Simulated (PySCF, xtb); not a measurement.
Si(Cl)2(H)(NHMe) (CH₅Cl₂NSi), SMILES CN[SiH](Cl)Cl.

GFN2-xTB (xtb) at its own geometry gives an orbital gap of 5.90 eV and a dipole moment of 3.16 D.

Coordinates come from a PBE0-D3(BJ)/def2-SVP optimisation. The values are those of a single conformer.

Problem. What does PBE/def2-TZVP run with PySCF give? (Estimate from the structure and the level; the computed values follow.)

Solution. gap 5.52 eV (levels -6.08 and -0.56 eV), dipole 2.43 D.
